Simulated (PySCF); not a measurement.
Estimate the missing entries of this data sheet.

Compound: C₇H₁₄OS.
Structure used (GFN2-xTB), in Å, numbered top down from 1:
```xyz
23
C7H14OS angstrom
C      2.5336   -0.2597    0.3407
C      1.0279    0.0010    0.2747
C      0.2888   -1.2745   -0.1634
C     -1.0075   -1.5523    0.5996
C     -1.9745   -0.3800    0.5919
S     -1.9707    0.4914   -1.0479
O     -3.2058    1.2794   -1.0560
C     -0.6483    1.7258   -0.6272
C      0.7593    1.1646   -0.6875
H      2.7526   -1.0556    1.0488
H      3.0668    0.6333    0.6589
H      2.9095   -0.5541   -0.6368
H      0.6936    0.2861    1.2775
H      0.9445   -2.1358   -0.0204
H      0.0674   -1.2156   -1.2302
H     -0.7720   -1.8146    1.6347
H     -1.4880   -2.4202    0.1432
H     -1.7434    0.3547    1.3604
H     -3.0023   -0.7116    0.7332
H     -0.7756    2.5130   -1.3709
H     -0.8868    2.1393    0.3520
H      0.9722    0.8347   -1.7072
H      1.4539    1.9779   -0.4583
```

| property | level | value |
| --- | --- | --- |
| point group of the GFN2-xTB geometry | GFN2-xTB | ? |
| rotational constants A, B, C of the GFN2-xTB geometry | GFN2-xTB | 2.460, 1.013, 0.791 GHz |
| dipole moment | PBE0/pcSseg-1 | ? |
| HOMO energy | PBE0/pcSseg-1 | ? |
| LUMO energy | PBE0/pcSseg-1 | ? |
| 13C chemical shifts (computed TMS as zero) by class | GIAO PBE0/pcSseg-1 | 70.0 (C8), 64.7 (C5), 38.6 (C9), 37.9 (C3), 35.3 (C2), 27.4 (C1), 25.0 (C4) ppm |
| 1H chemical shifts (computed TMS as zero) by class | GIAO PBE0/pcSseg-1 | 3.19 (H18), 3.13 (H20), 2.89 (H19), 2.78 (H21), 2.08 (H17), 1.72 (H23), 1.61 (H16), 1.45 (H22), 1.26 (H15), 1.26 (H14), 1.22 (H13), 1.00 (H10/H11/H12) ppm |
| isotropic shieldings of nuclei other than C and H, by class | GIAO PBE0/pcSseg-1 | ? |

Gas-phase values; electronic properties from PySCF, density fitting. The structure is a single GFN2-xTB conformer in the gas phase; no vibrational or solvent corrections.

Question: The dipole moment?

Answer: 4.40 D.

Question: The LUMO energy?

Answer: 0.85 eV.

Question: Give the point group of the GFN2-xTB geometry.

Answer: C1.

Question: The HOMO energy?

Answer: -6.33 eV.

Question: The isotropic shieldings of nuclei other than C and H, by class?

Answer: 284 (O7), 172 (S6) ppm.

 With B = h/(8π²I), that is 505.379 GHz u Å² over I, the principal moments of inertia are 205.4, 499.0 and 639.0 u Å² (most abundant isotopes). The rotational constants make it an asymmetric top with κ = (2B − A − C)/(A − C) = -0.73, nearer the prolate limit (−1).

For the NMR shielding job (PBE0/pcSseg-1), hardware: Arm Neoverse V1, one thread, shared host. Cost: 62 s.
